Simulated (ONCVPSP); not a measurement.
## At (Z = 85): ONCV pseudisation with PBE, scalar-relativistic reference atom.

ONCVPSP 4.0.1 input, shortened (lines: element, Z, core and valence counts, functional; n l f; lmax; l rc ep ncon nbas qcut; lloc lpopt rc5 dvloc0; l nproj debl; icmod fcfact rcfact), PBE, scalar-relativistic:

```
  At 85.00   13    2        4      upf
    1    0    2.00
    2    0    2.00
    2    1    6.00
    3    0    2.00
    3    1    6.00
    3    2   10.00
    4    0    2.00
    4    1    6.00
    4    2   10.00
    4    3   14.00
    5    0    2.00
    5    1    6.00
    5    2   10.00
    6    0    2.00
    6    1    5.00
    2
    0    1.70    0.00    3    6    4.70
    1    2.10    0.00    3    8    4.10
    2    1.70    0.30    4    9    5.90
    2    5    1.70    0.00
    0    2    3.10
    1    2    3.20
    2    0    1.60
    3    2.25    1.60
```

(1) Is a potential produced?

Answers

(1) No. ONCVPSP 4.0.1 stopped with "ERROR pspot: first pseudo wave function has node, program will stop": the optimised pseudo-wave of the first projector has a node, so the radial equation cannot be inverted for a potential. It happened in the s channel.

The ONCVPSP run behind this lasted 0.39 s of wall time on one thread (processor not recorded).
